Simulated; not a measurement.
Input (B3LYP-D3(BJ)/def2-TZVP):

Input:
```yaml
crystal:
  periodic: [false, false, false]
  atoms:
    - {symbol: C, position_ang: [-1.82218750, 0.24307566, 0.10819606]}
    - {symbol: C, position_ang: [-1.22213645, -1.16267384, 0.15283287]}
    - {symbol: C, position_ang: [0.22796139, -1.14022406, 0.63853621]}
    - {symbol: C, position_ang: [1.09470982, -0.20930879, -0.23353200]}
    - {symbol: C, position_ang: [0.48895875, 1.20890343, -0.24346996]}
    - {symbol: C, position_ang: [-0.96090815, 1.18853225, -0.72995374]}
    - {symbol: N, position_ang: [2.46339981, -0.19749596, 0.20294376]}
    - {symbol: H, position_ang: [-1.89684243, 0.63460341, 1.12889625]}
    - {symbol: H, position_ang: [-2.83967731, 0.20734390, -0.28806036]}
    - {symbol: H, position_ang: [-1.81744792, -1.80990813, 0.80134072]}
    - {symbol: H, position_ang: [-1.25937142, -1.60508446, -0.84826751]}
    - {symbol: H, position_ang: [0.65412765, -2.14503826, 0.63058421]}
    - {symbol: H, position_ang: [0.26551232, -0.78226306, 1.67391782]}
    - {symbol: H, position_ang: [1.07646839, -0.59284934, -1.26044841]}
    - {symbol: H, position_ang: [0.53163708, 1.61301407, 0.77458425]}
    - {symbol: H, position_ang: [1.09902353, 1.85928252, -0.87288278]}
    - {symbol: H, position_ang: [-0.98452659, 0.86867832, -1.77706939]}
    - {symbol: H, position_ang: [-1.37186149, 2.20062802, -0.70445990]}
    - {symbol: H, position_ang: [2.46077235, 0.16423681, 1.16560215]}
basis:
  gaussian:
    orbitals: def2-TZVP
hamiltonian:
  xc: b3lyp
  dispersion: d3bj
magnetization: {spin_polarized: true, initial_magnetization: 1}
phonons: {temperatures: {t_min: 298.15, t_max: 298.15, t_step: 100}}
```

Output:

```
Functional definition: B3LYP
integrals: 0.28 GiB planned
1763 factors; their error is unknown
0.41 GiB of the device are held for the grids
1.94 GiB of device memory are held for the factors and their scratch space
mean field: 2.47 GiB planned
mean field evaluation 1: about -7893.4385 eV, gradient 5.8e1 eV
mean field evaluation 2: about -7876.4715 eV, gradient 8.2e1 eV
mean field evaluation 4: about -7909.5356 eV, gradient 5.2e0 eV
mean field evaluation 8: about -7909.6353 eV, gradient 1.1e-1 eV
mean field evaluation 16: about -7909.5805 eV, gradient 7.3e-4 eV
mean field -7909.58046203 eV, -290.6717206735 hartree, gradient 3.8e-5 eV, S^2 0.753748; 0 other end points of the search recorded, 0 dependent functions left out
the calculation of the forces begins
reference -7909.58077717 eV, -290.6717322547 hartree; 28, 27 occupied and 261, 262 virtual orbitals, 1763 factors
these checks for a lower state are left out or cut short: stability, starts, cluster_reference, orbital_swaps, neighbouring_geometries, increment
integrals: 0.28 GiB planned
1763 factors; their error is unknown
0.41 GiB of the device are held for the grids
1.94 GiB of device memory are held for the factors and their scratch space
mean field: 2.47 GiB planned
mean field -7909.58029615 eV, -290.6717145773 hartree, gradient 2.7e-6 eV, S^2 0.753748; 0 other end points of the search recorded, 0 dependent functions left out
the calculation of the forces begins
reference -7909.58061126 eV, -290.6717261574 hartree; 28, 27 occupied and 261, 262 virtual orbitals, 1763 factors
these checks for a lower state are left out or cut short: stability, starts, cluster_reference, orbital_swaps, neighbouring_geometries, increment
integrals: 0.28 GiB planned
1763 factors; their error is unknown
0.41 GiB of the device are held for the grids
1.94 GiB of device memory are held for the factors and their scratch space
mean field: 2.47 GiB planned
mean field evaluation 32: about -7909.5793 eV, gradient 5.9e-1 eV
mean field -7909.58028426 eV, -290.6717141406 hartree, gradient 2.7e-6 eV, S^2 0.753748; 0 other end points of the search recorded, 0 dependent functions left out
the calculation of the forces begins
reference -7909.58059943 eV, -290.6717257227 hartree; 28, 27 occupied and 261, 262 virtual orbitals, 1763 factors
these checks for a lower state are left out or cut short: stability, starts, cluster_reference, orbital_swaps, neighbouring_geometries, increment
integrals: 0.28 GiB planned
1763 factors; their error is unknown
0.41 GiB of the device are held for the grids
1.94 GiB of device memory are held for the factors and their scratch space
mean field: 2.47 GiB planned
mean field -7909.58025470 eV, -290.6717130543 hartree, gradient 2.8e-6 eV, S^2 0.753748; 0 other end points of the search recorded, 0 dependent functions left out
the calculation of the forces begins
reference -7909.58056988 eV, -290.6717246368 hartree; 28, 27 occupied and 261, 262 virtual orbitals, 1763 factors
these checks for a lower state are left out or cut short: stability, starts, cluster_reference, orbital_swaps, neighbouring_geometries, increment
integrals: 0.28 GiB planned
1763 factors; their error is unknown
0.41 GiB of the device are held for the grids
1.94 GiB of device memory are held for the factors and their scratch space
mean field: 2.47 GiB planned
mean field -7909.58036625 eV, -290.6717171535 hartree, gradient 2.8e-6 eV, S^2 0.753748; 0 other end points of the search recorded, 0 dependent functions left out
[...]
1763 factors; their error is unknown
0.41 GiB of the device are held for the grids
1.94 GiB of device memory are held for the factors and their scratch space
mean field: 2.47 GiB planned
mean field evaluation 416: about -7909.5804 eV, gradient 2.7e-6 eV
mean field -7909.58041911 eV, -290.6717190960 hartree, gradient 2.7e-6 eV, S^2 0.753748; 0 other end points of the search recorded, 0 dependent functions left out
the calculation of the forces begins
reference -7909.58073427 eV, -290.6717306781 hartree; 28, 27 occupied and 261, 262 virtual orbitals, 1763 factors
these checks for a lower state are left out or cut short: stability, starts, cluster_reference, orbital_swaps, neighbouring_geometries, increment
integrals: 0.28 GiB planned
1763 factors; their error is unknown
0.41 GiB of the device are held for the grids
1.94 GiB of device memory are held for the factors and their scratch space
mean field: 2.47 GiB planned
mean field -7909.58032726 eV, -290.6717157207 hartree, gradient 2.8e-6 eV, S^2 0.753748; 0 other end points of the search recorded, 0 dependent functions left out
the calculation of the forces begins
reference -7909.58064237 eV, -290.6717273009 hartree; 28, 27 occupied and 261, 262 virtual orbitals, 1763 factors
these checks for a lower state are left out or cut short: stability, starts, cluster_reference, orbital_swaps, neighbouring_geometries, increment
integrals: 0.28 GiB planned
1763 factors; their error is unknown
0.41 GiB of the device are held for the grids
1.94 GiB of device memory are held for the factors and their scratch space
mean field: 2.47 GiB planned
mean field -7909.58032864 eV, -290.6717157712 hartree, gradient 2.7e-6 eV, S^2 0.753748; 0 other end points of the search recorded, 0 dependent functions left out
the calculation of the forces begins
reference -7909.58064373 eV, -290.6717273509 hartree; 28, 27 occupied and 261, 262 virtual orbitals, 1763 factors
these checks for a lower state are left out or cut short: stability, starts, cluster_reference, orbital_swaps, neighbouring_geometries, increment
integrals: 0.28 GiB planned
1763 factors; their error is unknown
0.41 GiB of the device are held for the grids
1.94 GiB of device memory are held for the factors and their scratch space
mean field: 2.47 GiB planned
mean field -7909.58040123 eV, -290.6717184391 hartree, gradient 2.8e-6 eV, S^2 0.753748; 0 other end points of the search recorded, 0 dependent functions left out
the calculation of the forces begins
reference -7909.58071641 eV, -290.6717300217 hartree; 28, 27 occupied and 261, 262 virtual orbitals, 1763 factors
these checks for a lower state are left out or cut short: stability, starts, cluster_reference, orbital_swaps, neighbouring_geometries, increment
integrals: 0.28 GiB planned
1763 factors; their error is unknown
0.41 GiB of the device are held for the grids
1.94 GiB of device memory are held for the factors and their scratch space
mean field: 2.47 GiB planned
mean field -7909.58047006 eV, -290.6717209684 hartree, gradient 3.6e-6 eV, S^2 0.753748; 0 other end points of the search recorded, 0 dependent functions left out
the calculation of the forces begins
reference -7909.58078520 eV, -290.6717325496 hartree; 28, 27 occupied and 261, 262 virtual orbitals, 1763 factors
these checks for a lower state are left out or cut short: stability, starts, cluster_reference, orbital_swaps, neighbouring_geometries, increment
integrals: 0.28 GiB planned
1763 factors; their error is unknown
0.41 GiB of the device are held for the grids
1.94 GiB of device memory are held for the factors and their scratch space
mean field: 2.47 GiB planned
mean field evaluation 448: about -7909.6429 eV, gradient 7.6e-4 eV
mean field -7909.58041765 eV, -290.6717190425 hartree, gradient 3.6e-6 eV, S^2 0.753748; 0 other end points of the search recorded, 0 dependent functions left out
the calculation of the forces begins
reference -7909.58073279 eV, -290.6717306235 hartree; 28, 27 occupied and 261, 262 virtual orbitals, 1763 factors
these checks for a lower state are left out or cut short: stability, starts, cluster_reference, orbital_swaps, neighbouring_geometries, increment
integrals: 0.28 GiB planned
1763 factors; their error is unknown
0.41 GiB of the device are held for the grids
1.94 GiB of device memory are held for the factors and their scratch space
mean field: 2.47 GiB planned
mean field -7909.58035929 eV, -290.6717168977 hartree, gradient 2.7e-6 eV, S^2 0.753755; 0 other end points of the search recorded, 0 dependent functions left out
the calculation of the forces begins
reference -7909.58067448 eV, -290.6717284808 hartree; 28, 27 occupied and 261, 262 virtual orbitals, 1763 factors
these checks for a lower state are left out or cut short: stability, starts, cluster_reference, orbital_swaps, neighbouring_geometries, increment
integrals: 0.28 GiB planned
1763 factors; their error is unknown
0.41 GiB of the device are held for the grids
1.94 GiB of device memory are held for the factors and their scratch space
mean field: 2.47 GiB planned
mean field -7909.58032283 eV, -290.6717155578 hartree, gradient 2.7e-6 eV, S^2 0.753742; 0 other end points of the search recorded, 0 dependent functions left out
the calculation of the forces begins
reference -7909.58063791 eV, -290.6717271370 hartree; 28, 27 occupied and 261, 262 virtual orbitals, 1763 factors
these checks for a lower state are left out or cut short: stability, starts, cluster_reference, orbital_swaps, neighbouring_geometries, increment
integrals: 0.28 GiB planned
1763 factors; their error is unknown
0.41 GiB of the device are held for the grids
1.94 GiB of device memory are held for the factors and their scratch space
mean field: 2.47 GiB planned
mean field -7909.58048383 eV, -290.6717214745 hartree, gradient 3.1e-6 eV, S^2 0.753748; 0 other end points of the search recorded, 0 dependent functions left out
the calculation of the forces begins
reference -7909.58079897 eV, -290.6717330558 hartree; 28, 27 occupied and 261, 262 virtual orbitals, 1763 factors
these checks for a lower state are left out or cut short: stability, starts, cluster_reference, orbital_swaps, neighbouring_geometries, increment
integrals: 0.28 GiB planned
1763 factors; their error is unknown
0.41 GiB of the device are held for the grids
1.94 GiB of device memory are held for the factors and their scratch space
mean field: 2.47 GiB planned
mean field evaluation 480: about -7909.5804 eV, gradient 7.8e-4 eV
mean field -7909.58042378 eV, -290.6717192678 hartree, gradient 3.1e-6 eV, S^2 0.753748; 0 other end points of the search recorded, 0 dependent functions left out
the calculation of the forces begins
reference -7909.58073892 eV, -290.6717308488 hartree; 28, 27 occupied and 261, 262 virtual orbitals, 1763 factors
Total energy: -7910.38370237 eV, -290.7012392114 hartree
Atom 0 at    -1.822188     0.243076     0.108196 Å, force     0.000439    -0.000100    -0.000137 eV/Å
Atom 1 at    -1.222136    -1.162674     0.152833 Å, force    -0.000421    -0.000017     0.000177 eV/Å
Atom 2 at     0.227961    -1.140224     0.638536 Å, force     0.000374     0.000327     0.000422 eV/Å
Atom 3 at     1.094710    -0.209309    -0.233532 Å, force    -0.000158    -0.000414    -0.001149 eV/Å
Atom 4 at     0.488959     1.208903    -0.243470 Å, force     0.000334    -0.000037     0.000559 eV/Å
Atom 5 at    -0.960908     1.188532    -0.729954 Å, force    -0.000396     0.000209     0.000093 eV/Å
Atom 6 at     2.463400    -0.197496     0.202944 Å, force    -0.000171     0.000293     0.000729 eV/Å
Atom 7 at    -1.896842     0.634603     1.128896 Å, force     0.000314    -0.000029     0.000015 eV/Å
Atom 8 at    -2.839677     0.207344    -0.288060 Å, force     0.000074    -0.000068    -0.000159 eV/Å
Atom 9 at    -1.817448    -1.809908     0.801341 Å, force     0.000149    -0.000076    -0.000167 eV/Å
Atom 10 at    -1.259371    -1.605084    -0.848268 Å, force    -0.000096    -0.000050     0.000022 eV/Å
Atom 11 at     0.654128    -2.145038     0.630584 Å, force    -0.000193    -0.000050    -0.000116 eV/Å
Atom 12 at     0.265512    -0.782263     1.673918 Å, force    -0.000147     0.000074     0.000037 eV/Å
Atom 13 at     1.076468    -0.592849    -1.260448 Å, force    -0.000012     0.000145     0.000383 eV/Å
Atom 14 at     0.531637     1.613014     0.774584 Å, force    -0.000156    -0.000002     0.000065 eV/Å
Atom 15 at     1.099024     1.859283    -0.872883 Å, force    -0.000188    -0.000002    -0.000134 eV/Å
Atom 16 at    -0.984527     0.868678    -1.777069 Å, force    -0.000083     0.000069    -0.000023 eV/Å
Atom 17 at    -1.371861     2.200628    -0.704460 Å, force     0.000148    -0.000081    -0.000165 eV/Å
Atom 18 at     2.460772     0.164237     1.165602 Å, force     0.000189    -0.000190    -0.000451 eV/Å
Dipole moment:    -0.437493     0.101347     0.140466 e Å
Vibrations: 159.80 191.71 234.87 330.60 334.27 403.19 451.59 460.08 551.91 782.66 798.36 848.51 886.66 890.29 935.66 975.71 1030.00 1032.15 1085.48 1086.01 1096.46 1122.74 1182.91 1232.34 1280.59 1291.64 1312.14 1338.26 1358.23 1369.99 1370.21 1381.58 1382.73 1399.25 1485.07 1488.30 1489.13 1495.10 1507.38 2995.67 3003.90 3007.25 3013.62 3016.86 3020.86 3058.09 3059.17 3063.73 3071.89 3074.57 3341.90 cm⁻¹, zero-point energy 4.697827 eV
```

It need not be the lowest isomer of its formula.
